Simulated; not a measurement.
Values are calculated unless marked as measured or tabulated.
All-electron atom: Re in [Xe] 4f14 5d5 6s2 (the NIST ground configuration).

Code: a radial shooting solver on a logarithmic mesh with Libxc functionals. Model: scalar-relativistic Kohn-Sham, BLYP, spin-polarised, spherical densities, finite nucleus; open shells are filled with parallel spins first (spin-orbit coupling, left out, can overturn this in heavy ions); Fermi nuclear charge, rms radius 5.3698 fm.

Energy parts (eV):
total: -454172.01
kinetic: 501717.11
electron-nucleus: -1124097.61
Hartree: 177227.06
exchange-correlation: -9018.58

Orbitals (lengths in bohr, moments of r in powers of bohr):
| orbital | occ. | eigenvalue (eV) | <1/r> |
|---|---|---|---|
| 1s up | 1 | -71643.06 | 88.72 |
| 1s down | 1 | -71643.06 | 88.72 |
| 2s up | 1 | -12422.01 | 20.76 |
| 2s down | 1 | -12421.77 | 20.76 |
| 2p up | 3 | -10843.66 | 18.75 |
| 2p down | 3 | -10843.47 | 18.75 |
| 3s up | 1 | -2875.194 | 7.690 |
| 3s down | 1 | -2875.120 | 7.690 |
| 3p up | 3 | -2409.606 | 7.086 |
| 3p down | 3 | -2409.522 | 7.086 |
| 3d up | 5 | -1880.919 | 6.691 |
| 3d down | 5 | -1880.761 | 6.691 |
| 4s up | 1 | -599.2793 | 3.274 |
| 4s down | 1 | -599.0564 | 3.274 |
| 4p up | 3 | -446.4995 | 2.972 |
| 4p down | 3 | -446.2909 | 2.971 |
| 4d up | 5 | -254.6376 | 2.648 |
| 4d down | 5 | -254.3930 | 2.648 |
| 4f up | 7 | -41.7792 | 2.159 |
| 4f down | 7 | -41.3254 | 2.167 |
| 5s up | 1 | -85.4667 | 1.289 |
| 5s down | 1 | -83.5667 | 1.300 |
| 5p up | 3 | -47.5035 | 1.085 |
| 5p down | 3 | -45.0920 | 1.095 |
| 5d up | 5 | -6.0569 | 0.6940 |
| 5d down | 0 | -3.5658 | 0.6636 |
| 6s up | 1 | -6.2817 | 0.4224 |
| 6s down | 1 | -4.9823 | 0.3918 |
| 6p up | 0 | -1.4188 | 0.2721 |

The highest occupied level is 6s down at -4.982 eV. The electron density at the nucleus is 1.65e+06 e/bohr^3 (large components only). Summed over all electrons, <r^2> = 68.14 bohr^2, which gives a Langevin (diamagnetic) susceptibility term of -54 x 10^-6 cm^3/mol.

Cost: the calculation behind this took 0.36 s of wall time on one thread (processor not recorded).
